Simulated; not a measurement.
One change: `FC1O[SiH2]1` becomes `F[C@H]1O[Si@H]1[GeH3]`.

PBE0-D4/def2-TZVP geometries, multiplicity 1.

Scalar relativity is left out up to krypton.

```
                                                                                  property  `FC1O[SiH2]1`
                                                   HOMO–LUMO gap (ωB97M-V/def2-TZVPP) / eV          10.77
                                                      HOMO–LUMO gap (PBE0/def2-TZVPP) / eV           6.75
                                                         HOMO energy (PBE/def2-TZVPP) / eV          -6.33
                                                       HOMO–LUMO gap (PBE/def2-TZVPP) / eV           4.60
ideal-gas entropy at 298 K and 1 bar (rigid rotor, harmonic PBE0-D4/def2-TZVP) / J/(mol·K)            284
                                                     HOMO–LUMO gap (B3LYP/def2-TZVPP) / eV           6.30
```

(1) Give the same properties after the change, and the shifts. (Best estimate.)

Results:

(1) The program gave:
| property | `F[C@H]1O[Si@H]1[GeH3]` | shift |
| --- | --- | --- |
| HOMO–LUMO gap (ωB97M-V/def2-TZVPP) / eV | 10.36 | -0.41 |
| HOMO–LUMO gap (PBE0/def2-TZVPP) / eV | 6.34 | -0.41 |
| HOMO energy (PBE/def2-TZVPP) / eV | -6.20 | 0.13 |
| HOMO–LUMO gap (PBE/def2-TZVPP) / eV | 4.28 | -0.32 |
| ideal-gas entropy at 298 K and 1 bar (rigid rotor, harmonic PBE0-D4/def2-TZVP) / J/(mol·K) | 363 | 79 |
| HOMO–LUMO gap (B3LYP/def2-TZVPP) / eV | 5.94 | -0.36 |

With PBE0 the HOMO rises by 0.17 eV and the LUMO falls by 0.24 eV, so the gap narrows by about 0.41 eV. PBE moves the HOMO by 0.13 eV and ωB97M-V by 0.21 eV. The zero-point energy changes by 41.0 kJ/mol with +9 modes.

B3LYP here is the variant with VWN-RPA as its local correlation; programs differ in this.

Positive LUMOs are unbound, so they and the gaps depend on the basis.

Wall times of runs on species here (7 to 10 atoms): PBE0-D4/def2-TZVPP single point (2 runs), 2.2 to 3.9 s each; B97M-V/def2-TZVPP single point (2 runs), 8 to 11 s each; wB97M-V/def2-TZVPP single point (2 runs), 9 to 14 s each; PBE0-D4/def2-TZVP relaxation (2 runs), 21 to 77 s each; PBE0-D4/def2-TZVP vibrational analysis (2 runs), 78 s to 3 min each. They ran on 2 to 4 threads of Arm Neoverse V1 (where recorded). Some hosts were shared with other jobs. The program was a development build.
